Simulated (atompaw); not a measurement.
# LDA (PW92) PAW (atompaw) dataset for titanium (Ti), scalar-relativistic all-electron reference.

atompaw 4.2.0.5 was run on this input:

```
Ti 22
LDA-PW scalarrelativistic loggrid 1500 logderivrange -2 5 176
4 4 3 0 0 0
4 0 1.5
4 1 0
3 2 2.5
0 0 0
c
c
c
v
c
c
v
v
2
2.75 2.00 2.10 1.70
y
0.05
n
y
1.05
n
y
0.1
n
custom rrkj vanderbiltortho sinc
3 0 troulliermartins
2.75
2.65
2.75
2.75
2.75
1.60
PWSCFOUT
UPFDX 0.0125d0 UPFXMIN -7.d0 UPFZMESH 22.d0
END
```

Command:

```bash
atompaw < Ti.input > Ti.log
```

Resulting log (summary file):

```
[... start of the log left out ...]
   Valence                  :      -83.28101573281398

 PAW parameters:
       lmax =            2
         rc =    2.7608159231658895
        irc =         1089
   rc_shape =    2.0057918493459810
    rc_vloc =    2.1068457245229379
    rc_core =    1.7026608732139350
   Vloc: Norm-conserving Troullier-Martins with l= 3;e=   0.0000E+00
   Projector type: RRKJ pseudization + Vanderbilt ortho.
   Sinc^2 compensation charge shape zeroed at   2.0058E+00

 Number of basis functions     6
 No.   n  nodes  l      Energy         Cp coeff         Occ
  1    4    3    0   -0.3072939E+00  0.1029690E+04  0.1500000E+01
  2  999    4    0    0.5000000E-01  0.2460102E+03  0.0000000E+00
  3    4    2    1   -0.9773407E-01  0.3637717E+03  0.0000000E+00
  4  999    3    1    0.1050000E+01  0.1311949E+02  0.0000000E+00
  5    3    0    2   -0.2261904E+00 -0.4622008E+01  0.2500000E+01
  6  999    1    2    0.1000000E+00 -0.1889010E-01  0.0000000E+00

 Eigenvalues of overlap operator (in the basis of projectors):
    1       -2.71924424E-03
    2        5.63680254E-01
    3        8.27183449E-01
    4        2.43096910E+01
    5        1.33676868E+03
    6        2.10769184E+04

The overlap operator has at least one negative eigenvalue!
It might be not positive definite...
Program is stopping.
This probably means that your projectors are too similar
or that your PAW basis is incomplete.
Advice: try to change your input parameters (f.i. : reference energies).
```

The run stopped because the overlap operator built from these waves and projectors is not positive definite.

The run took about 9.8 s on one core of a shared server CPU.
